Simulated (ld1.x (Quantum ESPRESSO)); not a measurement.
**PBE TM dataset for Dy (Z = 66), scalar-relativistic all-electron reference.**

```json
{
  "Element": "Dy",
  "Generator": "ld1.x (Quantum ESPRESSO) 7.5",
  "Type": "norm-conserving Troullier–Martins (Kleinman–Bylander form)",
  "Functional": "PBE",
  "Relativity": "scalar-relativistic",
  "Frozen core": "[Kr] 4d10",
  "Valence charge": "20",
  "Reference configuration": "4f10 5s2 5p6 5d0 6s2 6p0",
  "Partial waves": "5p (bound): rc 2.45 bohr; 5d (bound, empty): rc 3.80 bohr; 4f (bound): rc 1.00 bohr; 5s (bound): rc 1.85 bohr",
  "Local potential": "the s channel",
  "Core correction": "a·sin(br)/r model core inside 0.95 bohr"
}
```

Occupied shells without a wave of their own: 6s. They enter only through the test configuration that unscreens the potential, and ld1.x also counts them in the model core charge.

All-electron outer shells of the reference configuration (PBE, scalar-relativistic, ld1.x):

```csv
shell,level (eV),outermost node (bohr),outermost maximum (bohr)
4p,-291.60,0.28,0.51
4d,-153.01,0.26,0.53
5s,-48.92,0.63,1.16
5p,-25.35,0.67,1.33
6s,-3.75,1.57,3.48
4f,-3.11,–,0.54
5d,-1.17,0.76,2.11
6p,-1.16,1.93,4.82
```

Problem. Does the generator finish with these settings?

Solution. No. ld1.x (Quantum ESPRESSO) 7.5 stopped with "run_pseudo: Errors in PS-KS equation": the pseudo-atom solver did not find the valence states with the expected number of nodes, which is the usual sign of a ghost state. Before that it printed "Warning: n=4, l=3 expected 0 nodes, found 1".

Run time: the run behind this lasted 0.52 s of wall time on one thread (processor not recorded).
